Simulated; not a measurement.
Species: the tungsten ion W+. Configuration: [Xe] 4f14 5d3.75 6s1 5f0.25 (fractional occupations, a model configuration). Method: non-relativistic Kohn-Sham, r2SCAN, spin-unpolarised, spherical densities, point nucleus; meta-GGA in the generalised Kohn-Sham scheme; relativity is left out, which matters for an element this heavy; computed with a radial shooting solver on a logarithmic mesh with Libxc functionals.

Normalised radial functions P(r) = r R(r), r in bohr:

```
   r/bohr * 4d, o 5s, + 7s (the largest magnitude, 1.54, reaches the edge; | marks zero, & curves that meet)
 0.002706                             & o
 0.004588                             & o
 0.007717                             &  o
  0.01298                             &  o
  0.02183                             +&
  0.03673                          o  +  *
  0.06177                        o   +|        *
   0.1039                             +o             *
   0.1748                             |+     o  *
    0.294              *         o   +|
   0.4945  *                    o    +|
   0.8317                 *           | +             o
    1.399                            *+              o
    2.353                         +   *  o
    3.958                             &+
    6.657                             &      +
     11.2                             &    +
    18.84                             &
    31.68                             &
```

4d: eigenvalue -255.13 eV, 1 radial node at r = 0.221 bohr, <r> = 0.514 bohr, 90 % of the charge inside 0.768 bohr. 5s: eigenvalue -76.198 eV, 4 radial nodes at r = 0.0261, 0.0980, 0.248, 0.579 bohr, <r> = 1.17 bohr, 90 % of the charge inside 1.68 bohr. 7s (empty): eigenvalue -3.561 eV, 6 radial nodes at r = 0.0261, 0.0978, 0.246, 0.562, 1.37, 3.80 bohr, <r> = 8.26 bohr, 90 % of the charge inside 11.7 bohr.

Time and hardware: the run behind this took 0.22 s on one thread (processor not recorded).
